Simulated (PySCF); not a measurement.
A series of related molecules.

All values: B3LYP/def2-SVPD (PySCF) at PBE0-D3(BJ)/def2-SVP geometries, gas phase, one conformer each. Core orbitals are frozen in the response; Δα² is half the sum of the squared differences of the principal polarisabilities. The calculation is non-relativistic, for bromine too.

(1) Rank by vertical ionisation energy (ΔSCF), lowest first.
A. `Brc1cccc2c1C=C[SiH2]2`
B. `Nc1cccc2c1C=C[SiH2]2`
C. `SC1=C2C=C[SiH2]C2=CC=C1`

(2) Rank by HOMO–LUMO gap, lowest first.
A. `Nc1cccc2c1C=C[SiH2]2`
B. `Clc1cccc2c1C=C[SiH2]2`
C. `SC1=C2C=C[SiH2]C2=CC=C1`

(3) Rank by polarisability anisotropy Δα, lowest first.
A. `[SH:1][c:2]1[cH:3][cH:4][cH:5][c:6]2[c:7]1[CH:8]=[CH:9][SiH2:10]2` with H–S1–C2–C3 -1°
B. `Nc1cccc2c1C=C[SiH2]2`
C. `FC1=C2C=C[SiH2]C2=CC=C1`
D. `C1=C[SiH2]c2c1c(Br)ccc2`

Answers

(1) B (7.50 eV), C (7.87 eV), A (8.31 eV).

(2) A (4.19 eV), C (4.36 eV), B (4.72 eV).

(3) C (11.60 Å³), B (12.75 Å³), D (13.40 Å³), A (13.65 Å³).

All values together:

```
               SMILES   formula  μ (D)  HOMO (eV)  LUMO (eV)  α (Å³)  Δα (Å³)  electrons  α per electron (Å³)  ΔSCF removal energy (eV)
 Fc1cccc2c1C=C[SiH2]2   C8H7FSi   0.97      -6.57      -1.83   17.63    11.60         78                0.226                      8.40
 Sc1cccc2c1C=C[SiH2]2   C8H8SSi   1.02      -6.13      -1.77   21.26    13.65         86                0.247                      7.87
Brc1cccc2c1C=C[SiH2]2  C8H7BrSi   1.21      -6.59      -1.90   21.10    13.40        104                0.203                      8.31
 Nc1cccc2c1C=C[SiH2]2   C8H9NSi   2.21      -5.72      -1.53   19.46    12.75         78                0.250                      7.50
Clc1cccc2c1C=C[SiH2]2  C8H7ClSi   1.20      -6.61      -1.88   19.85    12.70         86                0.231                      8.36
```

Conformers: `[SH:1][c:2]1[cH:3][cH:4][cH:5][c:6]2[c:7]1[CH:8]=[CH:9][SiH2:10]2` with H–S1–C2–C3 -1°.

Q: By how much does the ΔSCF value exceed −ε(HOMO) over the species that have both?

A: By 1.71 to 1.83 eV, 1.76 eV on average, over 5 species.

Run times: 5 timed runs behind this (TDDFT B3LYP/def2-SVPD; inputs of 17 to 19 atoms) needed 4.9 to 19 min of wall time each (median 15 min), on one thread of Arm Neoverse V1 or Intel Xeon at 2.5 GHz. The hosts were shared, so the times are rough.
